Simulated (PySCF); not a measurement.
All values below come from B3LYP-D3(BJ)/def2-TZVP // BP86-D3(BJ)/def2-SVP (PySCF). Gas-phase values, no solvent. B3LYP has the VWN-RPA correlation part, as in Gaussian. 

Reference species: [Ti(F)(CH3)3] (neutral, multiplicity 1).

| Quantity | Value |
|---|---|
| coordination number | 4 |
| HOMO | -7.66 eV |
| charge on the central atom (meta-Löwdin) | 1.39 e |
| HOMO–LUMO gap | 5.61 eV |

Changed species: [Ti(CH3)4] (4 of 4 F replaced by CH3; the reference has 3 of 4 F replaced by CH3).

### Question
Predict the effect on the coordination number, HOMO, charge on the central atom (meta-Löwdin) and HOMO–LUMO gap.

### Answer
the coordination number stays essentially unchanged; the HOMO rises by 0.38 eV, to -7.28 eV; the charge on the central atom (meta-Löwdin) decreases by 0.09 e, to 1.30 e; the HOMO–LUMO gap stays essentially unchanged.
